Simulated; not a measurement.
`F[SiH2]BC[SiH3]` and `[SiH3]CBS` differ in one atom or group.

PBE0-D4/def2-TZVP geometries, multiplicity 1. Each molecule was computed in one conformer, which needn't be the lowest.

```csv
property,`F[SiH2]BC[SiH3]`
HOMO–LUMO gap (PBE0/def2-TZVPP) / eV,5.91
HOMO energy (ωB97M-V/def2-TZVPP) / eV,-10.18
size of the dipole moment (ωB97M-V/def2-TZVPP) / D,2.57
LUMO energy (ωB97M-V/def2-TZVPP) / eV,-0.17
LUMO energy (PBE/def2-TZVPP) / eV,-3.01
LUMO energy (PBE0/def2-TZVPP) / eV,-2.09
```

**Question.** What does the change do to each property? (Estimate.)

**Answer.** The calculation gave: 
```json
{"property": "HOMO–LUMO gap (PBE0/def2-TZVPP) / eV", "`[SiH3]CBS`": "7.03", "shift": "1.12"}
{"property": "HOMO energy (ωB97M-V/def2-TZVPP) / eV", "`[SiH3]CBS`": "-10.16", "shift": "0.02"}
{"property": "size of the dipole moment (ωB97M-V/def2-TZVPP) / D", "`[SiH3]CBS`": "1.38", "shift": "-1.19"}
{"property": "LUMO energy (ωB97M-V/def2-TZVPP) / eV", "`[SiH3]CBS`": "0.97", "shift": "1.14"}
{"property": "LUMO energy (PBE/def2-TZVPP) / eV", "`[SiH3]CBS`": "-1.88", "shift": "1.13"}
{"property": "LUMO energy (PBE0/def2-TZVPP) / eV", "`[SiH3]CBS`": "-0.96", "shift": "1.13"}
```

Dipoles are sizes alone; their direction can turn.

Positive LUMOs are unbound, so they and the gaps depend on the basis.

Wall-clock times of runs on species here (11 to 13 atoms): PBE0-D4/def2-TZVPP single point (2 runs), 3.9 to 4.9 s each on 2 to 4 threads; B97M-V/def2-TZVPP single point, 15 s on 2 threads; PBE0-D4/def2-TZVP relaxation (2 runs), 56 to 67 s each on 2 to 4 threads; PBE0-D4/def2-TZVP vibrational analysis, 3.5 min on 2 threads. The processor was Arm Neoverse V1. The hosts were shared with other jobs. The program was a development build.
